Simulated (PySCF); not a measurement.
As$_{4}$, charge +2, singlet, at a GFN2-xTB geometry of the parent state (a state made from the parent by changing its charge); B3LYP/STO-3G run with PySCF.

Here is a job for PySCF.
```python
from pyscf import gto, scf, dft

mol = gto.Mole()
mol.atom = '''
    As   -0.988186    0.085698   -1.072950
    As    0.663388    1.292591    0.155566
    As    0.992287   -1.019895   -0.332051
    As   -0.667489   -0.358394    1.249436
'''
mol.basis = 'sto-3g'
mol.charge = 2
mol.spin = 0
mol.verbose = 4
mol.build()

mf = dft.RKS(mol)
mf.xc = 'b3lyp'
mf.kernel()
mf.analyze()
```

What the program printed (banner, timings and long lists left out):

```
PySCF version 2.14.0

[INPUT] verbose = 4
[INPUT] num. atoms = 4
[INPUT] num. electrons = 130
[INPUT] charge = 2
[INPUT] spin (= nelec alpha-beta = 2S) = 0
[INPUT] symmetry False subgroup None
[INPUT] Mole.unit = angstrom
[INPUT] Symbol           X                Y                Z      unit          X                Y                Z       unit  Magmom
[INPUT]  1 As    -0.988186000000   0.085698000000  -1.072950000000 AA   -1.867400900129   0.161945749423  -2.027581645352 Bohr   0.0
[INPUT]  2 As     0.663388000000   1.292591000000   0.155566000000 AA    1.253621634323   2.442642981078   0.293977134294 Bohr   0.0
[INPUT]  3 As     0.992287000000  -1.019895000000  -0.332051000000 AA    1.875150666966  -1.927322225813  -0.627485449388 Bohr   0.0
[INPUT]  4 As    -0.667489000000  -0.358394000000   1.249436000000 AA   -1.261371401160  -0.677266504687   2.361091850172 Bohr   0.0

nuclear repulsion = 1449.0691464196
number of shells = 32
number of NR pGTOs = 216
number of NR cGTOs = 72
basis = sto-3g
ecp = {}

******** <class 'pyscf.dft.rks.RKS'> ********
method = RKS
initial guess = minao
damping factor = 0
level_shift factor = 0
DIIS = <class 'pyscf.scf.diis.CDIIS'>
diis_start_cycle = 1
diis_space = 8
diis_damp = 0
SCF conv_tol = 1e-09
SCF conv_tol_grad = None
SCF max_cycles = 50
direct_scf = True
direct_scf_tol = 1e-13
XC library pyscf.dft.libxc version 7.1.2
    S. Lehtola, C. Steigemann, M. J. T. Oliveira, and M. A. L. Marques,  SoftwareX 7, 1–5 (2018)
XC functionals = b3lyp
    P. J. Stephens, F. J. Devlin, C. F. Chabalowski, and M. J. Frisch,  J. Phys. Chem. 98, 11623 (1994)
radial grids:
    Treutler-Ahlrichs [JCP 102, 346 (1995); DOI:10.1063/1.469408] (M4) radial grids

becke partition: Becke, JCP 88, 2547 (1988); DOI:10.1063/1.454033
pruning grids: <function nwchem_prune>
grids dens level: 3
symmetrized grids: False
atomic radii adjust function: <function treutler_atomic_radii_adjust>
small_rho_cutoff = 0
Set gradient conv threshold to 3.16228e-05
Initial guess from minao.
tot grids = 81696
init E= -8831.98042659083

WARN: HOMO -0.868965648762949 == LUMO -0.868965449160779

cycle= 1 E= -8841.61757375424  delta_E= -9.64  |g|= 0.368  |ddm|= 3.53
  HOMO = -0.654660125257105  LUMO = -0.62412388249626  gap/eV = 0.83093
cycle= 2 E= -8841.63837843199  delta_E= -0.0208  |g|= 0.0185  |ddm|= 0.38
  HOMO = -0.658455831936056  LUMO = -0.62477052393034  gap/eV = 0.91662
cycle= 3 E= -8841.63851049019  delta_E= -0.000132  |g|= 0.00458  |ddm|= 0.0755
  HOMO = -0.658234858144468  LUMO = -0.625013268337491  gap/eV = 0.90401
cycle= 4 E= -8841.63853715774  delta_E= -2.67e-05  |g|= 0.000753  |ddm|= 0.027
  HOMO = -0.658238655129143  LUMO = -0.624997737549336  gap/eV = 0.90453
cycle= 5 E= -8841.63855352592  delta_E= -1.64e-05  |g|= 0.00101  |ddm|= 0.0334
  HOMO = -0.658236693911242  LUMO = -0.624999260278108  gap/eV = 0.90444
cycle= 6 E= -8841.63855246707  delta_E= 1.06e-06  |g|= 0.00102  |ddm|= 0.00207
  HOMO = -0.658227782881919  LUMO = -0.625006725535036  gap/eV = 0.90399
cycle= 7 E= -8841.63854582008  delta_E= 6.65e-06  |g|= 0.000991  |ddm|= 0.0132
  HOMO = -0.659042679752828  LUMO = -0.624166010875651  gap/eV = 0.94904
cycle= 8 E= -8841.63838026085  delta_E= 0.000166  |g|= 0.0029  |ddm|= 0.515
  HOMO = -0.659210747533736  LUMO = -0.62398094042403  gap/eV = 0.95865
cycle= 9 E= -8841.63837796656  delta_E= 2.29e-06  |g|= 0.00328  |ddm|= 0.101
  HOMO = -0.658899497650711  LUMO = -0.624301212746303  gap/eV = 0.94147
cycle= 10 E= -8841.63838208658  delta_E= -4.12e-06  |g|= 0.00242  |ddm|= 0.0923
  HOMO = -0.658894801680871  LUMO = -0.624325515478172  gap/eV = 0.94068
cycle= 11 E= -8841.63838201073  delta_E= 7.59e-08  |g|= 0.00245  |ddm|= 0.0022
  HOMO = -0.659523041743121  LUMO = -0.623693850242769  gap/eV = 0.97496
cycle= 12 E= -8841.63837007971  delta_E= 1.19e-05  |g|= 0.00414  |ddm|= 0.0434
  HOMO = -0.657601587234507  LUMO = -0.625670831572573  gap/eV = 0.86888
cycle= 13 E= -8841.63839020031  delta_E= -2.01e-05  |g|= 0.00116  |ddm|= 0.0952
  HOMO = -0.658049943961717  LUMO = -0.625192674115239  gap/eV = 0.89409
cycle= 14 E= -8841.63838706796  delta_E= 3.13e-06  |g|= 0.000115  |ddm|= 0.0892
  HOMO = -0.658059519133589  LUMO = -0.625181727717516  gap/eV = 0.89465
cycle= 15 E= -8841.63838707143  delta_E= -3.47e-09  |g|= 0.000141  |ddm|= 0.00448
  HOMO = -0.658012040730622  LUMO = -0.625232807484255  gap/eV = 0.89197
cycle= 16 E= -8841.63838708302  delta_E= -1.16e-08  |g|= 2.46e-05  |ddm|= 0.00436
  HOMO = -0.658011162862887  LUMO = -0.625233591893479  gap/eV = 0.89192
cycle= 17 E= -8841.63838708321  delta_E= -1.96e-10  |g|= 5.78e-06  |ddm|= 0.000763
  HOMO = -0.658010243686755  LUMO = -0.62523506347334  gap/eV = 0.89186
Extra cycle  E= -8841.6383870832  delta_E= 1.27e-11  |g|= 1.15e-05  |ddm|= 4.79e-05
converged SCF energy = -8841.6383870832
**** SCF Summaries ****
Total Energy =                       -8841.638387083199632
Nuclear Repulsion Energy =            1449.069146419603840
One-electron Energy =               -15220.464518791402952
Two-electron Energy =                 4929.756985288599026
Two-electron Coulomb Energy =         5264.368588789225214
DFT Exchange-Correlation Energy =     -334.611603500625790
HOMO-LUMO gap [eV] =                     0.891858080662304
**** MO energy ****
MO #1   energy= -421.401557431143  occ= 2
MO #2   energy= -421.401555300921  occ= 2
MO #3   energy= -421.401554267183  occ= 2
MO #4   energy= -421.40154284418   occ= 2
MO #5   energy= -52.3978544177639  occ= 2
MO #6   energy= -52.3978521582871  occ= 2
MO #7   energy= -52.3978513466875  occ= 2
MO #8   energy= -52.3960460869372  occ= 2
MO #9   energy= -47.897296769333   occ= 2
MO #10  energy= -47.8972665064693  occ= 2
MO #11  energy= -47.897265173392   occ= 2
MO #12  energy= -47.8972523378244  occ= 2
MO #13  energy= -47.8960421288774  occ= 2
MO #14  energy= -47.8960325724571  occ= 2
MO #15  energy= -47.896031329823   occ= 2
MO #16  energy= -47.8959724387224  occ= 2
MO #17  energy= -47.894968167534   occ= 2
MO #18  energy= -47.8949668117746  occ= 2
MO #19  energy= -47.8949304839203  occ= 2
MO #20  energy= -47.8949264296312  occ= 2
MO #21  energy= -6.79444746112252  occ= 2
MO #22  energy= -6.79444418487532  occ= 2
MO #23  energy= -6.79444285438505  occ= 2
MO #24  energy= -6.79345104081947  occ= 2
MO #25  energy= -4.92980591704172  occ= 2
MO #26  energy= -4.928794449204    occ= 2
MO #27  energy= -4.92879341161713  occ= 2
MO #28  energy= -4.92791968894356  occ= 2
MO #29  energy= -4.92736860739454  occ= 2
MO #30  energy= -4.9266721987936   occ= 2
MO #31  energy= -4.9266706050787   occ= 2
MO #32  energy= -4.92533245628194  occ= 2
MO #33  energy= -4.91980918356092  occ= 2
MO #34  energy= -4.91980739578668  occ= 2
MO #35  energy= -4.91844478901591  occ= 2
MO #36  energy= -4.91809367595255  occ= 2
MO #37  energy= -1.26836532709932  occ= 2
MO #38  energy= -1.14231626415661  occ= 2
MO #39  energy= -1.14230762721461  occ= 2
MO #40  energy= -1.13577685140127  occ= 2
MO #41  energy= -1.1283308338606   occ= 2
MO #42  energy= -1.12772301755534  occ= 2
MO #43  energy= -1.12771432472598  occ= 2
MO #44  energy= -1.1271401585068   occ= 2
MO #45  energy= -1.12712171638649  occ= 2
MO #46  energy= -1.12547401210866  occ= 2
MO #47  energy= -1.12349841048342  occ= 2
MO #48  energy= -1.12306678207532  occ= 2
MO #49  energy= -1.12306287930668  occ= 2
MO #50  energy= -1.12284110175772  occ= 2
MO #51  energy= -1.12251784555261  occ= 2
MO #52  energy= -1.12251270773359  occ= 2
MO #53  energy= -1.1200651991887   occ= 2
MO #54  energy= -1.12006160363106  occ= 2
MO #55  energy= -1.11948309095188  occ= 2
MO #56  energy= -1.11947210431259  occ= 2
MO #57  energy= -1.1143248597028   occ= 2
MO #58  energy= -0.943441843067711 occ= 2
MO #59  energy= -0.943440256715027 occ= 2
MO #60  energy= -0.932335189274107 occ= 2
MO #61  energy= -0.692660843796857 occ= 2
MO #62  energy= -0.671594139537108 occ= 2
MO #63  energy= -0.668038490686402 occ= 2
MO #64  energy= -0.668038197146693 occ= 2
MO #65  energy= -0.658010243686755 occ= 2
MO #66  energy= -0.62523506347334  occ= 0
MO #67  energy= -0.400963632544336 occ= 0
MO #68  energy= -0.397477870835048 occ= 0
MO #69  energy= -0.397477143551198 occ= 0
MO #70  energy= -0.341298564450213 occ= 0
MO #71  energy= -0.340289089480467 occ= 0
MO #72  energy= -0.340288866799821 occ= 0
 ** Mulliken pop on meta-lowdin orthogonal AOs  **
 ** Mulliken pop  **
 ** Mulliken atomic charges  **
charge of    0As =      0.50001
charge of    1As =      0.49998
charge of    2As =      0.50001
charge of    3As =      0.49999

WARN: System has nonzero charge 2; the dipole moment is origin-dependent.
Location of origin: [0. 0. 0.]

Dipole moment(X, Y, Z, Debye): -0.00002, -0.00017, -0.00011
```
